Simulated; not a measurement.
Problem. Name a neutral molecule of C, F and H with LUMO energy (PBE0/def2-TZVPP) between -0.65 and -0.35 eV and HOMO–LUMO gap (ωB97M-V/def2-TZVPP) between 12.15 and 12.45 eV (PBE0-D4/def2-TZVP geometry).

Solution. `FCC#CC(F)F` (-0.58 eV, 12.44 eV); `C=CC(F)F` (-0.50 eV, 12.34 eV); `C=C(F)C(F)F` (-0.46 eV, 12.22 eV); `F/C=C/C(F)F` (-0.38 eV, 12.28 eV); `FC1=C[C@H](F)[C@H]1F` (-0.52 eV, 12.24 eV); `F/C=C(\F)C(F)(F)F` (-0.59 eV, 12.29 eV). Other molecules can fit too; these were computed, each in one conformer that needn't be the lowest.

Wall times of runs on species here: PBE0-D4/def2-TZVP vibrational analysis (6 runs), 81 s to 2.7 min each. They ran on 2 to 8 threads of Arm Neoverse V1 or Arm Neoverse V2 (where recorded). Some shared hosts; development build.
